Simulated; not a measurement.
Geometry optimisation, RKS PBE-D4/6-31G.

input.yaml

```yaml
crystal:
  periodic: [false, false, false]
  atoms:
    - { symbol: "N", position_ang: [-2.3951, 0.0554, 0.8789] }
    - { symbol: Al, position_ang: [-1.8229, -0.6888, -0.7588] }
    - { symbol: Si, position_ang: [0.4676, -0.9623, -1.1219] }
    - { symbol: C, position_ang: [1.5399, -0.341, 0.3675] }
    - { symbol: Si, position_ang: [1.3692, 1.504, 0.4627] }
    - { symbol: H, position_ang: [-3.487, 0.0816, 0.8376] }
    - { symbol: H, position_ang: [-2.1098, -0.5257, 1.6468] }
    - { symbol: H, position_ang: [-2.8231, -1.1451, -1.8761] }
    - { symbol: H, position_ang: [0.9238, -0.2156, -2.2709] }
    - { symbol: H, position_ang: [0.7732, -2.3955, -1.2709] }
    - { symbol: H, position_ang: [1.0401, -0.8007, 1.3174] }
    - { symbol: H, position_ang: [2.5472, -0.6438, 0.2786] }
    - { symbol: H, position_ang: [2.1081, 1.9991, 1.6155] }
    - { symbol: H, position_ang: [-0.058, 1.9385, 0.6715] }
    - { symbol: H, position_ang: [1.9051, 2.0892, -0.7484] }
basis:
  gaussian: { orbitals: "6-31G" }
hamiltonian:
  xc: pbe
  dispersion: d4
relax:
  f_tol: 0.02
  max_steps: 40
scf:
  lower_state_search: "off"
```

Run as:

```bash
$ dft run input.yaml --threads 1 --pin off --max-ram 2048MiB --backend cpu --events-out ev --progress --plain --runs-dir out
```

Problem. Where does it end, and by what steps?

Solution. The run converged. The force dipped under the threshold on the way, but the program's further checks kept it going. Limits of this set-up: no polarisation functions. After 26 steps the energy has fallen by 1.145 eV; H7 moved furthest, 1.42 Å.

| step | energy less start (eV) | largest force component (eV/Å) | accepted |
| --- | --- | --- | --- |
| 0 | 0.0000 | 2.833 | yes |
| 1 | -0.7348 | 1.692 | yes |
| 2 | -0.9305 | 1.253 | yes |
| 3 | -1.0251 | 1.911 | yes |
| 4 | -1.1181 | 0.115 | yes |
| 5 | -1.0091 | 0.688 | no |
| 6 | -1.1253 | 0.052 | yes |
| 7 | -1.1276 | 0.055 | yes |
| 8 | -1.1281 | 0.068 | yes |
| 9 | -1.1291 | 0.166 | yes |
| 10 | -1.1307 | 0.124 | yes |
| 11 | -1.1328 | 0.142 | yes |
| 12 | -1.1343 | 0.165 | yes |
| 13 | -1.1356 | 0.209 | yes |
| 14 | -1.1376 | 0.172 | yes |
| 15 | -1.1400 | 0.078 | yes |
| 16 | -1.1384 | 0.282 | no |
| 17 | -1.1413 | 0.080 | yes |
| 18 | -1.1425 | 0.087 | yes |
| 19 | -1.1429 | 0.097 | yes |
| 20 | -1.1435 | 0.054 | yes |
| 21 | -1.1440 | 0.042 | yes |
| 22 | -1.1433 | 0.067 | no |
| 23 | -1.1444 | 0.017 | yes |
| 24 | -1.1433 | 0.050 | no |
| 25 | -1.1444 | 0.024 | yes |
| 26 | -1.1445 | 0.016 | yes |

```xyz
15
Properties=species:S:1:pos:R:3
N -2.583 0.152 0.515
Al -1.934 -0.958 -0.757
Si 0.501 -1.041 -1.147
C 1.602 -0.421 0.329
Si 1.358 1.436 0.754
H -3.576 0.236 0.734
H -2.010 0.774 1.087
H -3.047 -1.829 -1.545
H 0.868 -0.209 -2.371
H 0.925 -2.464 -1.493
H 1.381 -1.027 1.226
H 2.662 -0.591 0.067
H 2.349 1.911 1.800
H -0.034 1.679 1.311
H 1.515 2.301 -0.480
```

Whether the end is a true minimum wasn't checked by a vibrational analysis.

The run took 2.4 min on 1 thread of Arm Neoverse V1, on a shared host, peak memory 0.16 GiB.
